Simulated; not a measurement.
Results of a calculation; reference values are marked as such.
All-electron atom: Sb33+ in [Ar].

Code: a radial shooting solver on a logarithmic mesh with Libxc functionals. Model: scalar-relativistic Kohn-Sham, SOGGA, spin-unpolarised, spherical densities, finite nucleus; Fermi nuclear charge, rms radius 4.6802 fm.

Energy parts (eV):
part                       energy
total                 -153997.483
kinetic                162035.971
electron-nucleus      -338614.257
Hartree                 25557.274
exchange-correlation    -2976.472

Orbitals (lengths in bohr, moments of r in powers of bohr):
| orbital | occ. | eigenvalue (eV) | <r^4> |
|---|---|---|---|
| 1s | 2 | -32014.47 | 3.130e-06 |
| 2s | 2 | -6299.641 | 0.0005124 |
| 2p | 6 | -5841.439 | 0.0003652 |
| 3s | 2 | -2320.220 | 0.01571 |
| 3p | 6 | -2174.465 | 0.01505 |
| 3d | 0 | -1990.010 | 0.01035 |
| 4s | 0 | -1181.791 | 0.1930 |

The highest occupied level is 3p at -2174.5 eV. The density falls to 0.001 e/bohr^3 at r = 0.87 bohr. The electron density at the nucleus is 2.153e+05 e/bohr^3 (large components only).

The run behind this needed 0.06 s (wall time) on one thread (processor not recorded).
